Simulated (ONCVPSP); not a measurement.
vanadium: ONCV pseudisation with PBE, scalar-relativistic reference atom.

```json
{"Element": "vanadium", "Generator": "ONCVPSP 4.0.1", "Type": "optimised norm-conserving Vanderbilt (ONCV)", "Functional": "PBE", "Relativity": "scalar-relativistic", "Frozen core": "[Ne]", "Valence charge": "13", "Reference configuration": "3s2 3p6 3d3 4s2", "Partial waves": "3s+4s: rc 1.85 bohr, ncon 4, nbas 8, qcut 7.4 1/bohr, 3 projectors, debl 2.3 Ha; 3p: rc 1.10 bohr, ncon 4, nbas 7, qcut 9 1/bohr, 2 projectors, debl 0.2 Ha; 3d: rc 1.85 bohr, ncon 4, nbas 8, qcut 7 1/bohr, 2 projectors, debl 2.2 Ha", "Local potential": "polynomial inside 0.70 bohr (lpopt 1, dvloc0 0 Ha)", "Core correction": "Teter function, parameters optimised by the program"}
```

In the p channel the program set the typed energies aside and used -1.618, 0.250 Ha.

Results:

| Quantity | Value |
| --- | --- |
| Cutoffs needed | 23 Ha and 45 Ha (the cutoffs (Ha) at which the residual kinetic energy of the hardest occupied pseudo-wave falls to 1 and 0.1 mHa per electron) |
| Ghost test | no bound ghost flagged; GHOST(+) flagged for s at 324.0 eV |
| Largest excitation error | +83 meV (all-electron minus pseudo) for 3s2 3p6 3d2 4s0, out of 4 test configurations |
| rms error of d²Exc/dni dnj | 2.71 mHa without and 1.09 mHa with the model core |

Generation and tests took about 5.5 s on one core of a shared server CPU.
